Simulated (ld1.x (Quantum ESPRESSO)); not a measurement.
Scattering properties, ultrasoft potential for copper (Cu)

copper, ultrasoft, made with ld1.x (Quantum ESPRESSO) 7.5 (PW91, scalar-relativistic). Core [Ne], reference 3s2 3p6 3d10 4s0.5 4p0 (charge +0.5). Waves: 3s (bound): rcut 0.95, rcutus 1.20 bohr; 4s (bound): rcut 0.95, rcutus 1.20 bohr; 3p (bound): rcut 1.30, rcutus 1.40 bohr; 4p (bound, empty): rcut 1.30, rcutus 1.40 bohr; 3d (bound): rcut 1.15, rcutus 1.45 bohr; 3d channel at 0.05 Ry: rcut 1.15, rcutus 1.45 bohr. Local part: all-electron potential smoothed inside 1.15 bohr (lloc = -1). Core correction: a·sin(br)/r model core inside 0.65 bohr. Augmentation charge: PSQ, radius 0.95 bohr.

The phase is arctan(r·u′/u) with u = r·R(r), unwrapped; energies in Ry, scanned from -11 to 5 Ry. A pole is an energy at which the radial function vanishes at the test radius. The pseudo phase is shifted by a multiple of π to meet the all-electron one at the reference energy, and phase errors are pseudo minus all-electron; the curves can meet again beyond the range given. Levels narrower than the energy grid can be missing from the lists of poles.

**Question.** For each channel, where are the poles, and over which energies does the pseudopotential scatter like the atom?

**Answer.**

| channel | radius (bohr) | reference energy (Ry) | poles, all-electron | poles, pseudo | unbroken range about the reference energy with phases within 0.05 rad | phase error 1 Ry above the reference energy (rad) |
| --- | --- | --- | --- | --- | --- | --- |
| s | 1.59 | -0.60 | -8.52 | -8.52 | the whole range | +0.000 |
| p | 1.59 | -0.26 | -5.27 | -5.28, 4.88 | below 1.4 | -0.008 |
| d | 1.59 | -0.68 | 0.12 | 0.12 | the whole range | -0.000 |

The ghost test of this file was not conclusive. Its overlap operator is not positive definite in a basis up to 400 Ry (lowest eigenvalue p -0.09), so the file is unfit for use: the generalised eigenproblem breaks down once the basis is large enough, and its test numbers describe a broken file.

Phases in the p channel:

```csv
E (Ry),all-electron,pseudo
-11.00,1.359,1.352
-10.52,1.352,1.345
-10.04,1.344,1.336
-9.56,1.335,1.327
-9.08,1.324,1.316
-8.60,1.311,1.302
-8.12,1.293,1.284
-7.64,1.269,1.259
-7.16,1.231,1.220
-6.68,1.155,1.142
-6.20,0.903,0.882
-5.72,-1.002,-1.004
-5.24,-1.583,-1.585
-4.76,-1.696,-1.701
-4.28,-1.750,-1.755
-3.80,-1.785,-1.790
-3.32,-1.814,-1.819
-2.84,-1.841,-1.846
-2.36,-1.868,-1.872
-1.88,-1.897,-1.900
-1.40,-1.930,-1.932
-0.92,-1.968,-1.969
-0.44,-2.014,-2.014
0.04,-2.072,-2.072
0.52,-2.147,-2.151
1.00,-2.249,-2.267
1.48,-2.393,-2.449
1.96,-2.601,-2.762
2.44,-2.896,-3.274
2.92,-3.265,-3.841
3.40,-3.630,-4.227
3.88,-3.915,-4.455
4.36,-4.114,-4.600
4.84,-4.252,-4.705
```

Cost: the run behind this took 3.8 s of wall time on one thread (processor not recorded).
